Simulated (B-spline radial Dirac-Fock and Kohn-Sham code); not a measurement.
## Compton profile of No¹⁵⁺

System: No¹⁵⁺ in the configuration [Xe] 4f14 5d10 5f7 6s2.

The run's input, task.json:

```json
{"items": [{
  "Z": 102,
  "q": 15,
  "cfg": [[1, 0, 2], [2, 0, 2], [2, 1, 6], [3, 0, 2], [3, 1, 6], [3, 2, 10], [4, 0, 2], [4, 1, 6], [4, 2, 10], [4, 3, 14], [5, 0, 2], [5, 1, 6], [5, 2, 10], [5, 3, 7], [6, 0, 2]],
  "A": 259,
  "rrms": 5.8989,
  "do": ["scatter"],
  "s": [0.0, 0.08, 0.1, 0.12, 0.15, 0.18, 0.22, 0.27, 0.32, 0.39, 0.47, 0.57, 0.7, 0.84, 1.02, 1.24, 1.5, 1.82, 2.2, 2.67, 3.23, 3.91, 4.74],
  "pz": [0, 0.1, 0.2, 0.3, 0.4, 0.5, 0.6, 0.8, 1.0, 1.2, 1.4, 1.6, 1.8, 2.0, 2.5, 3.0, 4.0, 5.0, 7.0, 10.0, 15.0, 20.0, 30.0, 40.0, 60.0, 100.0],
  "hv_scatter": [1000, 2000, 5000, 8047.8, 17479.3, 50000, 100000, 500000]
}]}
```

Command: `python xray_run.py task.json out`

Calculated with a B-spline atomic structure program, using the impulse approximation on Dirac-Fock orbitals of the configuration average with a finite nucleus. pz is in atomic units of momentum; subshell profiles are per electron, for a selection of subshells; open shells are spread over both j values by their weights.

```
 pz   J total   J 3d5/2   J 4f7/2   J 6s1/2
  1     5.574    0.0222    0.0396     0.174
1.2     5.444    0.0222    0.0396     0.131
1.4     5.319    0.0222    0.0396    0.0964
1.6     5.202    0.0222    0.0396    0.0720
1.8     5.089    0.0222    0.0396    0.0568
  2     4.975    0.0222    0.0396    0.0490
2.5     4.655    0.0222    0.0396    0.0453
  3     4.253    0.0222    0.0396    0.0426
  4     3.340    0.0222    0.0394    0.0215
  5     2.610    0.0222    0.0389   0.00838
  7     1.854    0.0220    0.0357   0.00623
 10     1.233    0.0212    0.0260   0.00156
 15    0.6336    0.0175    0.0104  0.000788
 20    0.3667    0.0120   0.00338  0.000244
 30    0.1517   0.00405  0.000344  8.19e-05
 40   0.07472   0.00116  4.24e-05  4.31e-05
 60   0.02507  0.000107  1.29e-06  4.00e-06
100  0.006315  2.46e-06    < 1e-6  2.19e-06
```

Task: What is the peak value J(0), and which subshell contributes most to it?

Result: J(0) = 6.016. The 6s1/2 subshell gives the largest part, 12 %.

Mean momentum ⟨p⟩ by subshell (a.u.): 1s1/2 138, 2s1/2 48.9, 2p1/2 62.8, 2p3/2 46.7, 3s1/2 23.7, 3p1/2 28.1, 3p3/2 23.3, 3d3/2 28.0, 3d5/2 26.7, 4s1/2 12.8, 4p1/2 14.4, 4p3/2 12.4, 4d3/2 14.1, 4d5/2 13.5, 4f5/2 15.0, 4f7/2 14.8, 5s1/2 6.73, 5p1/2 7.26, 5p3/2 6.38, 5d3/2 6.74, 5d5/2 6.49, 5f5/2 6.27, 5f7/2 6.16, 6s1/2 3.65.
